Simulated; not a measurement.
Reactions of `O[SiH2]OP`.

Gas-phase electronic energies from the program, PBE0-D4/def2-TZVP geometries. CCSD(T)/CBS is the MP2 limit (def2-TZVPP, def2-QZVPP) plus CCSD(T) − MP2 in def2-TZVPP, frozen cores. This one scheme is used for every species. Functionals use def2-TZVPP. Elements past krypton have def2 core potentials. For Ga, Ge, Sb, Sn outer-core shells are correlated without core-valence functions, which leaves a few kJ/mol of doubt a bond. Scalar relativity is left out up to krypton. One conformer a species, not always the lowest.

| reaction | ωB97X-V (kcal/mol) | CCSD(T)/CBS(def2) (kcal/mol) |
| --- | --- | --- |
| `O[SiH2]OP` + `[OH][AlH2]` → `[AlH2][O]P` + `O[SiH2]O` | -1.1 | -1.0 |
| `O[SiH2]OP` + `CNC` → `CN(C)P` + `O[SiH2]O` | 0.4 | -0.1 |
| `O[SiH2]OP` + `N[SiH2]F` → `F[SiH2]NP` + `O[SiH2]O` | 2.1 | 1.7 |
| `O[SiH2]OP` + `[BH2][GeH2][SiH2][SiH3]` → `[BH2][GeH2][PH2]` + `O[SiH2]O[SiH2][SiH3]` | -24.7 | -25.3 |
| `O[SiH2]OP` + `C[SiH](Cl)[SbH2]` → `C[SiH](Cl)[SiH2]O` + `P[O][SbH2]` | 36.0 | 38.0 |
| `O[SiH2]OP` + `[SiH3]O[SiH2]S` → `O[SiH2]O[SiH2]S` + `[SiH3]OP` | -0.7 | -0.6 |
| `O[SiH2]OP` + `[CH3][SnH2][AlH2]` → `[CH3][SnH2][SiH2]O` + `[AlH2][O]P` | -2.8 | -2.2 |
| `O[SiH2]OP` + `C1N[SiH2]1` → `P[SiH]1CN1` + `O[SiH2]O` | -8.7 | -9.8 |
| `O[SiH2]OP` + `CO[SiH](O)[GaH2]` → `[PH2][GaH2]` + `CO[SiH](O)O[SiH2]O` | -48.1 | -50.1 |
| `O[SiH2]OP` + `N[SiH3]` → `[SiH3]NP` + `O[SiH2]O` | 0.4 | 0.1 |

Largest T1 diagnostic: 0.015, for `P[O][SbH2]`.

Wall times of runs on species here (5 to 15 atoms): PBE0-D4/def2-TZVPP single point (26 runs), 0.6 to 9.5 s each on 2 to 4 threads, plus one NVIDIA H100 GPU for 2 of the runs; PBE0-D4/def2-TZVP vibrational analysis (21 runs), 15 s to 5.7 min each on 2 to 4 threads, plus one NVIDIA H100 GPU for one of the runs. They ran on various AMD EPYC, Arm Neoverse and Intel Xeon processors (where recorded). Some hosts and some GPUs were shared, so the times are rough. The program was a development build.
